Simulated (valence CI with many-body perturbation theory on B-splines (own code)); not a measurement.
## Og XIII: E2, M1 decay

Method: configuration interaction combined with many-body perturbation theory (CI+MBPT): six valence electrons over a frozen Dirac-Fock core [Rn] 5f14, a basis of 7 s, 7 p, 8 d, 6 f, 4 g, 1 h functions for each j, with the one-electron correlation potential Σ1, the two-electron term Σ2, the three-electron term Σ3, Breit, model QED; selected CI, second order for the rest, scaled by the run's own slope (own B-spline code, finite nucleus).

No measured spectrum was set against this ion. As an estimate, terms of the open shell hold to 2 to 4 % of their energy, and close levels can change places. Core correlation moves these levels by up to 5100 cm⁻¹, and in measured spectra 5 to 20 % of such shifts remained as error; rates that hang on mixing are uncertain with them. Not all symmetries were solved, so the list stops early. Among the levels kept, up to 760 cm⁻¹ of a level comes from second order outside the variational space, and about a tenth of that is noise between levels of different J, which matters for small intervals. Only levels of the ground parity were solved; by the run's estimate the other parity begins above the list, which can be wrong where configurations are misplaced. The start configuration was taken from a lighter ion of the sequence.

Lines 1 to 7 of 7 in falling wavelength, among levels below 70516 cm⁻¹, chosen from the decays that carry over 1 % of a level's rate. Wavelengths and rates use the calculated energies, so an error of 2000 cm⁻¹ moves a line at 1253 nm by 25 % and its rate by three times that or more. Electric multipoles are in the length gauge, E1 and E2 with the static RPA response of the core. Weak lines are less certain than strong ones. Lines between different terms over intervals too small for the method are left out, as are lines whose strength nearly cancels.

Levels are named by their leading jj configuration (3d3/2^4 stands for four electrons in 3d with j = 3/2), which in mixed levels can hold well under half, so a name can repeat and another be missing.

```tsv
λ vac (nm)	Upper	Lower	Type	A (s⁻¹)	Branch %
1253	(6d3/2^4 6d5/2^2) J=2	(6d3/2^4 6d5/2^2) J=4	E2	1.00e-03	100.0
526.7	(6d3/2^4 6d5/2^2) J=0	(6d3/2^4 6d5/2^2) J=2	E2	2.91e-01	100.0
278.1	(6d3/2^3 6d5/2^3) J=1	(6d3/2^4 6d5/2^2) J=0	M1	5.08e+02	8.9
200.8	(6d3/2^3 6d5/2^3) J=3	(6d3/2^4 6d5/2^2) J=2	M1	1.30e+03	25.6
182.0	(6d3/2^3 6d5/2^3) J=1	(6d3/2^4 6d5/2^2) J=2	M1	5.20e+03	91.1
173.1	(6d3/2^3 6d5/2^3) J=3	(6d3/2^4 6d5/2^2) J=4	M1	3.78e+03	74.3
164.5	(6d3/2^3 6d5/2^3) J=4	(6d3/2^4 6d5/2^2) J=4	M1	4.97e+03	100.0
```

The calculation behind this needed 38 min on one thread of Intel Xeon at 2.3 GHz. The host was shared, so the time is rough.
